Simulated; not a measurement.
Coherent X-ray form factor from a spherical all-electron density. Method: scalar-relativistic Kohn-Sham, BLYP, spin-polarised, spherical densities, finite nucleus; Fermi nuclear charge, rms radius of each element as measured or else 0.836 A^(1/3) + 0.57 fm; computed with a radial shooting solver on a logarithmic mesh with Libxc functionals.

sin(theta)/lambda (1/angstrom)  f0 (electrons)
0.05                                   100.189
0.1                                     97.876
0.15                                    94.371
0.2                                     90.081
0.25                                    85.399
0.3                                     80.643
0.4                                     71.702
0.5                                     64.071
0.6                                     57.772
0.8                                     48.208
1                                       41.330
1.25                                    34.980
1.5                                     29.994
2                                       22.151

The species is in the configuration that NIST lists as its ground one. Which atom or ion scatters so?

Answer. The dubnium ion Db4+, [Rn] 5f14 6d1. Extrapolating in s^2 from the first two rows gives f0(0) = 101.0, near the electron count 101; among species with that count, the fall with angle is slower the higher Z, and the table is that of Z = 105; from so few rows the species is fixed only to a neighbour or two.

Cost: the calculation behind this took 0.19 s on one thread (processor not recorded).
